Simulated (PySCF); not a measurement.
## How methods differ on the ionisation energy of Ds⁹⁸⁺

Ds⁹⁸⁺ [Ne] 3s2 → Ds⁹⁹⁺ [Ne] 3s1 [3s1/2^1, M_J = 1/2], as a difference of total energies. All numbers are calculated (PySCF 2.14, the two-component X2C-1e Hamiltonian, in an uncontracted even-tempered set (17 s from 49 bohr⁻², ratio 2.4; 15 p from 64 bohr⁻², ratio 2.4; 4 d from 200 bohr⁻², ratio 2.6; 4 f from 310 bohr⁻², ratio 2.6)). Correlated levels: 1s2 frozen; the 44 highest virtual spinors dropped. "Screened" scales the spin-orbit matrix elements by Boettger's factors to mimic the two-electron term; Breit and QED terms are absent.

```json
{"method": "GHF (spin-free)", "ionisation energy (eV)": "19181.2"}
{"method": "GMP2 (spin-free)", "ionisation energy (eV)": "19184.0"}
{"method": "GHF (screened spin-orbit)", "ionisation energy (eV)": "19171.5"}
{"method": "GMP2 (screened spin-orbit)", "ionisation energy (eV)": "19175.9"}
```

Task: How much does correlation contribute at GMP2 (screened spin-orbit)?

Result: 19175.9 − (19171.5) = 4.4 eV, measured against GHF (screened spin-orbit).

Breit and QED terms and the two-electron picture change are absent.

For comparison: 19100 ± 500 eV (theoretical estimate listed by NIST; NIST Atomic Spectra Database, ionization energies).
